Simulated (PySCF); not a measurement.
Au(NCMe)(OH), C2H4AuNO (singlet state).
Bonds: Au1–N2, Au1–O8, N2–C3, C3–C4. Hydrogens: H5, H6, H7 on C4; H9 on O8.

Computed by this run: PySCF, PBE0-D3(BJ)/def2-SVP geometry optimisation, gas phase, def2 core potentials past Kr; density fitting, grid level 1; the optimiser is geomeTRIC in internal coordinates, started from a GFN2-xTB structure with every atom displaced at random (about 0.03 Å).

Step 0: E = -9357.9587 eV
```
atom  x, y, z in Å  |  force x, y, z in eV/Å
Au1     0.0570   -0.0161   -2.1300   -0.272   0.494  -3.641
N2     -0.0366    0.0663   -0.3240   -0.025  -0.253   0.268
C3     -0.0961    0.0742    0.8076    1.002   0.045   3.324
C4      0.0449    0.0916    2.2509   -7.263  -0.647  -1.546
H5     -0.6025    0.9432    2.5852    0.662  -0.313   0.147
H6      0.9538    0.1252    2.6377    4.889   0.259   1.613
H7     -0.5249   -0.8198    2.6259    0.785   0.770  -0.170
O8      0.0154    0.1271   -4.0753   -0.990   2.754   1.605
H9      0.3217   -0.6611   -4.4036    1.212  -3.107  -1.599
```

Problem. Estimate the geometry and energy of step 1. (The exact step hangs on the optimiser's Hessian estimate; all steps are aligned on step 0, rigid shifts and turns removed.)

Solution. E = -9358.7358 eV, largest force 0.795 eV/Å
```
atom  x, y, z in Å  |  force x, y, z in eV/Å
Au1     0.0223    0.0426   -2.2450   -0.007  -0.005  -0.272
N2     -0.0319    0.0769   -0.2888   -0.170  -0.035   0.361
C3     -0.0856    0.0744    0.8666    0.446   0.063  -0.249
C4     -0.0246    0.0856    2.3144   -0.789  -0.085  -0.053
H5     -0.6064    0.9387    2.6989    0.210   0.093  -0.017
H6      1.0088    0.1243    2.6729    0.131   0.038  -0.001
H7     -0.5297   -0.8125    2.7039    0.181  -0.076   0.002
O8      0.0272    0.1150   -4.1926   -0.031   0.083   0.190
H9      0.3527   -0.7145   -4.5560    0.029  -0.076   0.039
```

The energy changes by -0.7771 eV. The first-order estimate −F·Δx gives -1.6249 eV and the mean of the old and new forces, exact on a quadratic surface, -0.8439 eV. The step makes an angle of 63° with the force vector and moves no atom by more than 0.164 Å.

The cost below is that of the whole optimisation. Hardware: an Intel Xeon 6975P-C with one thread, shared host with 192 logical CPUs at a one-minute load of 40. Cost: 24 s, 0.43 GiB resident at most.
